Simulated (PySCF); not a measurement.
Species: CH₄BBrS.
Bonds: C1–S2, S2–B3, B3–Br4. Hydrogens: H5, H6, H7 on C1; H8 on B3.

A GFN2-xTB structure was refined with PBE0-D3(BJ)/def2-SVP geometry optimisation, gas phase (PySCF 2.14.0). Its GFN2-xTB values:

```json
{"coordinate": "C1–S2", "GFN2-xTB": "1.830 Å"}
{"coordinate": "C1–H5", "GFN2-xTB": "1.085 Å"}
{"coordinate": "S2–B3", "GFN2-xTB": "1.762 Å"}
{"coordinate": "B3–Br4", "GFN2-xTB": "1.878 Å"}
{"coordinate": "B3–H8", "GFN2-xTB": "1.169 Å"}
{"coordinate": "C1–S2–B3", "GFN2-xTB": "104.7°"}
{"coordinate": "S2–C1–H5", "GFN2-xTB": "106.7°"}
{"coordinate": "S2–C1–H6", "GFN2-xTB": "109.6°"}
{"coordinate": "S2–B3–Br4", "GFN2-xTB": "123.5°"}
{"coordinate": "S2–B3–H8", "GFN2-xTB": "117.0°"}
{"coordinate": "Br4–B3–H8", "GFN2-xTB": "119.5°"}
{"coordinate": "H5–C1–H6", "GFN2-xTB": "110.2°"}
```

Q: How do these coordinates change at the PBE0-D3(BJ)/def2-SVP level?

A: 
```
coordinate  PBE0-D3(BJ)/def2-SVP (Å or °)  change
    B3–Br4                          1.912  +0.034
     B3–H8                          1.202  +0.033
     C1–S2                          1.813  -0.017
     C1–H5                          1.097  +0.012
     S2–B3                          1.766  +0.004
  C1–S2–B3                          106.0    +1.3
  S2–C1–H6                          110.6    +1.0
 S2–B3–Br4                          124.2    +0.7
 Br4–B3–H8                          118.9    -0.6
  H5–C1–H6                          109.7    -0.5
  S2–C1–H5                          106.9    +0.2
  S2–B3–H8                          116.9    -0.1
```

The energy falls by 0.041 eV over 5 energy and gradient evaluations, the largest force component goes from 0.0127 to 9.8e-05 Eh/bohr, and the atoms move by 0.034 Å rms after alignment. Among the bonds, B3–Br4 and B3–H8 change most and about equally (+0.033 to +0.034 Å). Bonds longer at the end by more than 0.005 Å: 5 of 7; shorter: 1. Rotational constants go from 8858, 1746, 1472 to 8892, 1682, 1427 MHz.

The run used 98 basis functions and 30 SCF cycles in all.

No frequency check. The numbers are those of one conformer.

Conformer computed: `[CH3:1][S:2][BH:3][Br:4]`: C1–S2–B3–Br4 0°.

Time and hardware: the PBE0-D3(BJ)/def2-SVP geometry optimisation behind this (8 atoms in its input) took 17 s on one thread (processor not recorded).
